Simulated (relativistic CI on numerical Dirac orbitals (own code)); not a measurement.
Radial parameters of Bk35+

These numbers are calculated, not measured: Dirac-Coulomb-Breit CI, separate exchange-only KLI orbitals for each configuration, QED by a radiative potential, unscaled Slater integrals (own radial code, finite nucleus).

Slater integrals F^k, G^k are unscaled and averaged over j, outside the closed core [Kr] 4d10; ζ comes from projecting the Hamiltonian with its Breit term on Σ l·s of the shell.

- 4f14.5s.5p: G^1(5s,5p) = 223650, ζ(5p) = 558530 cm⁻¹; <r>(5s) = 0.5525, <r^2>(5s) = 0.3404, <r>(5p) = 0.5957, <r^2>(5p) = 0.3974 (bohr units).
- 4f14.5s.5d: G^2(5s,5d) = 154890, ζ(5d) = 61284 cm⁻¹; <r>(5s) = 0.5525, <r^2>(5s) = 0.3404, <r>(5d) = 0.6396, <r^2>(5d) = 0.4603 (bohr units).
- 4f14.5s.5f: G^3(5s,5f) = 115630, ζ(5f) = 11119 cm⁻¹; <r>(5s) = 0.5523, <r^2>(5s) = 0.3402, <r>(5f) = 0.6718, <r^2>(5f) = 0.5124 (bohr units).

Averages of the first 10 configurations, taken without configuration mixing, which lowers the lowest level and can move excited configurations by several eV; other configurations of the list can lie among them:

```
Configuration  Parity  States  Average energy above the lowest level (eV)
     4f14.5s2    even       1                                         1.1
   4f14.5s.5p     odd      12                                       144.2
   4f14.5s.5d    even      20                                       314.4
   4f14.5s.5f     odd      28                                       474.0
  4f13.5s2.5p    even      84                                       355.7
   4f14.5p.5d     odd      60                                       462.1
   4f14.5s.5g    even      36                                       612.9
  4f13.5s2.5d     odd     140                                       529.3
     4f14.5p2    even      15                                       295.1
     4f13.5p3    even     280                                       657.9
```

Run time: the calculation behind this needed 3.8 s (wall time) on one thread of Intel Xeon Platinum 8488C (Sapphire Rapids). The host was shared with other jobs, which can slow a run.
